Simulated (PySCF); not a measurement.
Geometry (Å), atoms numbered from 1 in this order:
```xyz
19

Al   -0.088    0.358   -2.060
O     0.620   -0.148   -0.374
C     0.253   -1.395    0.254
C    -1.243   -1.572    0.339
C     1.169    0.906    0.443
C     0.119    1.591    1.280
H     0.732   -1.403    1.245
H     0.710   -2.185   -0.359
H    -1.723   -0.752    0.890
H    -1.676   -1.626   -0.670
H    -1.467   -2.519    0.853
H     1.978    0.463    1.045
H     1.624    1.592   -0.285
H    -0.296    0.924    2.051
H     0.566    2.457    1.791
H    -0.700    1.945    0.637
F     1.162    1.295   -2.647
F    -1.454    1.219   -1.628
F    -0.349   -1.154   -2.720
```

Geometry: PBE0-D3(BJ)/def2-SVP; GIAO shifts from PySCF 2.14, gas phase, non-relativistic, averaged over equivalent atoms.

At PBE0/pcSseg-1 (pcSseg-2 on Al) (229 basis functions):
| atoms | δ (ppm) |
| --- | --- |
| Al1 | 60.9 |
| O2 | 51.7 |
| C3/C5 | 74.0 |
| C4/C6 | 16.8 |
| H7/H8/H12/H13 | 4.04 |
| H9/H10/H11/H14/H15/H16 | 1.58 |
| F17/F18/F19 | -199.3 |

Scale: [Al(H2O)6]3+ for ²⁷Al (σ = 576.18 ppm); ¹⁷O (σ = 334.56 ppm) against H2O; ¹³C (σ = 184.41 ppm), ¹H (σ = 31.27 ppm) vs TMS; ¹⁹F (σ = 177.25 ppm) vs CFCl3 (reference shieldings calculated alike).

Q: Estimate the result of repeating the calculation with PBE/pcSseg-1 (pcSseg-2 on Al).

A: 
| atoms | δ at PBE/pcSseg-1 (pcSseg-2 on Al) | change |
| --- | --- | --- |
| Al1 | 61.0 | +0.1 |
| O2 | 67.8 | +16.1 |
| C3/C5 | 76.7 | +2.7 |
| C4/C6 | 17.4 | +0.6 |
| H7/H8/H12/H13 | 4.13 | +0.09 |
| H9/H10/H11/H14/H15/H16 | 1.57 | -0.01 |
| F17/F18/F19 | -218.4 | -19.1 |

δ = σ(ref) − σ, references computed at the same level: ²⁷Al (560.82 ppm) against [Al(H2O)6]3+; H2O for ¹⁷O (334.63 ppm); TMS for ¹³C (180.03 ppm), ¹H (31.20 ppm); ¹⁹F (144.73 ppm) against CFCl3.

The largest change is at F17/F18/F19 (fluorine bonded to Al). Cost: 229 basis functions.

Unscaled 19F shifts against computed CFCl3 carry errors that often reach 10 to 50 ppm. Experimental scales use liquid or dissolved standards, which lie at an offset from isolated H2O (liquid H2O: subtract about 36 ppm).

Wall-clock times with 19 atoms in the input: PBE/pcSseg-1 Al:pcSseg-2 NMR shielding, 26 s; PBE0/pcSseg-1 Al:pcSseg-2 NMR shielding, 29 s. They ran on 2 threads of Intel Xeon 6975P-C. This isn't a like-for-like benchmark. The hosts were shared with other jobs, which can slow a run.
